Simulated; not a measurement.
Basis-set extrapolation for CH$_{10}$BNSi$_{2}$, SMILES `C[SiH]([SiH3])BN` (PBE0-D4/def2-TZVP geometry, frozen core). Multiplicity 1, RHF reference.

```json
{"": "HF", "def2-TZVPP": "-700.797194", "def2-QZVPP": "-700.820761"}
{"": "MP2 correlation", "def2-TZVPP": "-0.749540", "def2-QZVPP": "-0.800567"}
{"": "CCSD(T) correlation", "def2-TZVPP": "-0.852857", "def2-QZVPP": "not run"}
```

Energies in hartree. Use E(X) = E(∞) + A·exp(−7.88·√X) for Hartree–Fock and E(X) = E(∞) + B·X^(−2.97) for correlation, with X = 3 and 4, and add CCSD(T) minus MP2 of the smaller set to the MP2 limit.

Q: What is the CCSD(T) energy at the basis-set limit?

A: HF limit: -700.820761 + (-0.023567) × 0.13774 = -700.82401. MP2 limit: -0.800567 + (-0.051027) × 0.74074 = -0.83836. Higher-order term: -0.852857 − (-0.749540) = -0.10332. Total: -701.76569 hartree, 3.15 eV below CCSD(T)/def2-TZVPP.

Wall-clock times of runs on this molecule (15 atoms): PBE0-D4/def2-TZVPP single point, 4 s; CCSD(T)/def2-TZVPP single point, 16 min. They ran on 4 threads of Arm Neoverse V2. The hosts were shared, and the program was a development build.
